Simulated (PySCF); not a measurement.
**Spin-rotation constants: `C#CCN([SiH3])[SiH2]Cl`, C3H8ClNSi2**

Geometry:
```
atom   x (Å)   y (Å)   z (Å)
  C1   2.554  -0.376   0.952
  C2   1.849  -0.216  -0.001
  C3   0.929  -0.010  -1.103
  N4  -0.457   0.096  -0.661
 Si5  -1.289  -1.425  -0.440
 Si6  -0.890   1.621   0.029
 Cl7  -2.885   1.791   0.033
  H8   3.199  -0.521   1.768
  H9   1.214   0.907  -1.630
 H10   1.021  -0.848  -1.802
 H11  -2.708  -1.128  -0.323
 H12  -0.783  -2.125   0.746
 H13  -0.988  -2.195  -1.650
 H14  -0.343   2.651  -0.853
 H15  -0.427   1.786   1.407
```

Method: PySCF 2.14.0, GIAO KT3/pcSseg-1 magnetisability, rotational g tensor and spin-rotation constants, non-relativistic, gas phase. Geometry: GFN2-xTB.

Question: Give the nuclear spin-rotation constants along the inertial axes (H = +C I·J) beside the isotropic shieldings.

Answer: Rotational constants 2.3105, 0.9116, 0.7290 GHz. A star marks the isotopologue with that one atom substituted, in its own axes.
```tsv
atom	isotope	Caa (kHz)	Cbb (kHz)	Ccc (kHz)	mean (kHz)	σ (ppm)
N4	14N	0.068	0.051	0.031	0.050	230.5
Cl7	35Cl	0.238	0.075	0.119	0.144	950.9
H8	1H	-0.141	-0.090	-0.033	-0.088	29.8
H9	1H	-0.222	-0.024	-0.021	-0.089	27.6
H10	1H	-0.186	-0.005	-0.050	-0.080	27.8
H11	1H	0.096	-0.071	-0.065	-0.013	26.9
H12	1H	-0.103	-0.081	0.007	-0.059	26.9
H13	1H	-0.153	-0.039	-0.020	-0.071	27.5
H14	1H	-0.197	-0.029	-0.003	-0.076	26.6
H15	1H	-0.181	-0.047	0.014	-0.071	26.1
C1	13C*	0.491	0.242	0.137	0.290	115.5
C2	13C*	0.534	0.290	0.115	0.313	107.5
C3	13C*	0.378	0.180	0.131	0.229	143.0
Si5	29Si*	-1.378	-0.451	-0.410	-0.747	417.1
Si6	29Si*	-1.319	-0.540	-0.455	-0.771	382.0
```
For the geometry as given, no vibrational averaging.

Question: How do the rotational constants and the g tensor change when H8, H9, H10, H11, H12, H13, H14, H15 are replaced by deuterium?

Answer: Constants 1.9498, 0.8512, 0.6781 GHz; g -0.0246, -0.0117, -0.0090, against -0.0292, -0.0125, -0.0097 before.

Time and hardware: the PySCF run behind this (15 atoms in its input) took 60 s on one thread of Arm Neoverse N1, with a peak memory of 0.68 GiB. The host was shared with other jobs, which can slow a run.
